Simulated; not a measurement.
Consider the cleavage of the Al–P bond: `O[P]([AlH2])[SiH3]` + ethylmethylamine → `CC[N](C)[AlH2]` + `OP[SiH3]`.

Program: an electronic-structure code. Geometries: PBE0-D4/def2-TZVP. ΔE: electronic, gas phase. CBS: MP2 limit from def2 TZ/QZ plus the TZ coupled-cluster correction, frozen cores. Functionals use def2-TZVPP. HSE06 is defined as in plane-wave codes. One conformer a species, not always the lowest.

(1) Is it downhill or uphill in electronic energy at CCSD(T)/CBS, and by how much? (Estimate.)

(2) What do these levels give: PBE-D4, BLYP-D4, BHLYP-D4, CAM-B3LYP-D4, PBE, HSE06, BHLYP, CCSD/def2-SVP, CCSD/def2-TZVPP, CCSD(T)/def2-TZVPP, HF/def2-QZVPP, HF/CBS(def2)? (Estimate.)

(3) What do rigid-rotor, harmonic-oscillator terms from PBE0-D4/def2-TZVP frequencies (298.15 K, 1 bar) make of the CCSD(T)/CBS value? (An estimate is asked.)

Largest T1 diagnostic among the species: 0.014.

Answers

(1) The calculation gave: Downhill: ΔE = -0.50 eV.

(2) The program gave: PBE-D4 -0.39, BLYP-D4 -0.52, BHLYP-D4 -0.51, CAM-B3LYP-D4 -0.56, PBE -0.37, HSE06 -0.37, BHLYP -0.51, CCSD/def2-SVP -0.57, CCSD/def2-TZVPP -0.54, CCSD(T)/def2-TZVPP -0.54, HF/def2-QZVPP -0.49, HF/CBS(def2) -0.49 eV.

(3) The program gave: ΔZPE = -0.05 eV, ΔH = -0.58 eV, ΔS = -19 J/(mol·K), ΔG = -0.52 eV.

At CCSD(T), def2-SVP lies −0.07 eV from the extrapolated value and def2-TZVPP −0.03 eV. In def2-TZVPP, CCSD(T) changes the Hartree–Fock value by −0.06 eV (the triples alone add +0.00 eV) and MP2 changes it by −0.09 eV.

Wall-clock times of runs on species here (8 to 15 atoms): BLYP-D4/def2-TZVPP single point (4 runs), 1.6 to 3.9 s each; BHLYP-D4/def2-TZVPP single point (4 runs), 1.9 to 6 s each; PBE0-D4/def2-TZVP relaxation (4 runs), 15 to 71 s each; CCSD(T)/def2-TZVPP single point (4 runs), 21 s to 9.9 min each. They ran on 2 to 4 threads of Arm Neoverse V1 or Intel Xeon at 2.6 GHz (where recorded). Some hosts were shared, so the times are rough. The program was a development build.
